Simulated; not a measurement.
Program: an electronic-structure code. Geometries: PBE0-D4/def2-TZVP. ΔE: electronic, gas phase. CCSD(T)/CBS is the MP2 limit (def2-TZVPP, def2-QZVPP) plus CCSD(T) − MP2 in def2-TZVPP, frozen cores. This one scheme is used for every species. DFT in def2-TZVPP. B3LYP here is the variant with VWN-RPA as its local correlation; programs differ in this. Each species was taken in one conformer, which may not be the lowest.

`BC(C=O)[SiH2]Cl` + `[NH2][AlH2]` → `[AlH2][NH][SiH2]Cl` + `BCC=O`  (ligand exchange at the Si–C bond)

`BC(C=O)[SiH2]Cl`:

Z-matrix (Å, degrees):
```
C
C 1 1.500
B 1 1.547 2 116.1
Si 1 1.898 2 107.9 3 -117.8
H 1 1.098 2 112.2 3 131.0
O 2 1.200 1 124.2 3 49.8
H 2 1.110 1 115.0 3 -130.3
H 3 1.196 1 119.1 2 163.4
H 3 1.192 1 120.4 2 -18.5
Cl 4 2.053 1 107.9 2 -54.8
H 4 1.479 1 109.1 2 -171.8
H 4 1.476 1 111.5 2 64.0
```

`[NH2][AlH2]`:

Cartesian coordinates in Å:
```
N 0.413 -0.803 -0.253
Al -0.365 0.709 0.223
H 0.462 -1.631 0.319
H 0.872 -0.962 -1.135
H -1.038 0.777 1.655
H -0.344 1.910 -0.809
```

`[AlH2][NH][SiH2]Cl`:

Z-matrix (Å, degrees):
```
Si
N 1 1.708
Cl 1 2.066 2 112.4
H 1 1.481 2 111.9 3 118.1
H 1 1.479 2 108.2 3 -118.0
Al 2 1.790 1 128.6 3 103.5
H 2 1.013 1 114.8 3 -72.5
H 6 1.579 2 117.4 1 2.6
H 6 1.581 2 117.3 1 -178.1
```

`BCC=O`:

Cartesian coordinates in Å:
```
B 0.566 0.286 -1.143
C 0.313 0.240 0.391
C -0.833 -0.626 0.798
O -0.745 -1.563 1.543
H 1.645 0.576 -1.566
H -0.334 0.093 -1.908
H 0.000 1.293 0.548
H 1.194 0.062 1.009
H -1.806 -0.361 0.329
```

```tsv
level	ΔE (kJ/mol)	difference from CCSD(T)/CBS
PBE-D4	-47.3	8.3
r2SCAN-D4	-53.3	2.3
PBE0-D4	-51.7	3.9
B3LYP-D4	-56.3	-0.7
ωB97X-V	-55.9	-0.3
ωB97M-V	-54.6	1.0
B2PLYP	-60.0	-4.4
PBE	-51.3	4.3
r2SCAN	-54.5	1.1
PBE0	-55.3	0.3
B3LYP	-62.8	-7.2
HF/def2-TZVPP	-77.1	-21.5
MP2/def2-TZVPP	-52.9	2.7
SCS-MP2/def2-TZVPP	-57.4	-1.8
CCSD/def2-TZVPP	-58.2	-2.6
CCSD(T)/def2-TZVPP	-54.5	1.1
HF/def2-QZVPP	-78.4	-22.8
MP2/def2-QZVPP	-54.0	1.6
SCS-MP2/def2-QZVPP	-58.6	-3.0
HF/CBS(def2)	-78.6	-23.0
MP2/CBS(def2)	-54.0	1.6
CCSD/CBS(def2)	-59.3	-3.7
CCSD(T)/CBS	-55.6	0
```

Largest T1 diagnostic among the species: 0.014.

From PBE to PBE0 (25 % exact exchange), in def2-TZVPP and without D4, ΔE moves by −4.0 kJ/mol. In def2-TZVPP, CCSD(T) changes the Hartree–Fock value by +22.7 kJ/mol (the triples alone add +3.7 kJ/mol) and MP2 changes it by +24.2 kJ/mol.

CCSD(T)/CBS has its own doubt, a few kJ/mol and more with outer-core shells, so smaller differences from it don't rank the levels.

Wall times of runs on species here (6 to 12 atoms): PBE-D4/def2-TZVPP single point (4 runs), 1.7 to 3.9 s each on 2 to 4 threads; B3LYP-D4/def2-TZVPP single point (4 runs), 2.9 to 8.5 s each on 2 to 4 threads; B97M-V/def2-TZVPP single point (3 runs), 4.9 to 12 s each on 2 threads; MP2/def2-QZVPP single point (3 runs), 16 to 48 s each on 2 to 4 threads; CCSD(T)/def2-TZVPP single point (4 runs), 8 s to 6.5 min each on 2 to 4 threads; PBE0-D4/def2-TZVP vibrational analysis (3 runs), 46 s to 2.3 min each on 2 threads. They ran on Arm Neoverse V1 or Arm Neoverse V2 (where recorded). Some hosts were shared, so the times are rough. The program was a development build.
